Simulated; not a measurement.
Program: an electronic-structure code. Geometries: PBE0-D4/def2-TZVP. ΔE: electronic, gas phase. CCSD(T)/CBS adds triple-zeta CCSD(T) − MP2 to the extrapolated MP2 energy (def2 sets, frozen cores). This one scheme is used for every species. def2 core potentials past Kr. For Br, Sn outer-core shells are correlated without core-valence functions, which leaves a few kJ/mol of doubt a bond. Scalar relativity is left out up to krypton.

Consider the formal exchange of groups at the Sn–F bond: `[F][Sn]([F])([F])[Br]` + CH₄ → `[CH3][Sn]([F])([F])[Br]` + H–F.

| species | CCSD(T)/def2-SVP energy (Eh) |
| --- | --- |
| `[F][Sn]([F])([F])[Br]` | -3084.55007 |
| CH₄ | -40.35705 |
| `[CH3][Sn]([F])([F])[Br]` | -3024.75115 |
| H–F | -100.13914 |

(1) Work out ΔE.

(2) What do rigid-rotor, harmonic-oscillator terms from PBE0-D4/def2-TZVP frequencies (298.15 K, 1 bar) make of the CCSD(T)/CBS value? (An estimate is asked.)

Largest T1 diagnostic among the species: 0.013.

Results:

(1) ΔE = (-3024.75115) + (-100.13914) − (-3084.55007) − (-40.35705) = 0.01683 Eh = +44.2 kJ/mol. CCSD(T)/CBS gives +27.4 kJ/mol.

(2) The calculation gave: ΔZPE = -3.0 kJ/mol, ΔH = +26.3 kJ/mol, ΔS = 25 J/(mol·K), ΔG = +18.9 kJ/mol. Modes under 50 cm⁻¹ make the entropy rough.

Leaving LDA and LC-ωPBE aside and taking each functional with its dispersion term where it has one, the values, not all of them listed here, spread over 27.1 kJ/mol, from PBE-QIDH to B97M-V. LDA lies −13.5 kJ/mol from PBE without D4. From r2SCAN to r2SCAN0 (25 % exact exchange), in def2-TZVPP and without D4, ΔE moves by −7.9 kJ/mol. In def2-TZVPP, CCSD(T) changes the Hartree–Fock value by −20.4 kJ/mol (the triples alone add −0.6 kJ/mol) and MP2 changes it by −25.4 kJ/mol.

Wall times of runs on species here (2 to 8 atoms): PBE0-D4/def2-TZVPP single point (4 runs), 0.15 to 3.4 s each; B97M-V/def2-TZVPP single point (4 runs), 0.45 to 11 s each; CCSD(T)/def2-SVP single point (4 runs), 0.15 to 14 s each; PBE0-D4/def2-TZVP relaxation (4 runs), 0.76 to 25 s each; PBE0-D4/def2-TZVP vibrational analysis (4 runs), 1.2 s to 2.6 min each; CCSD(T)/def2-TZVPP single point (4 runs), 0.25 s to 5.5 min each. They ran on 2 to 4 threads of Arm Neoverse V1 or Arm Neoverse V2 (where recorded). Some hosts were shared, and the program was a development build.
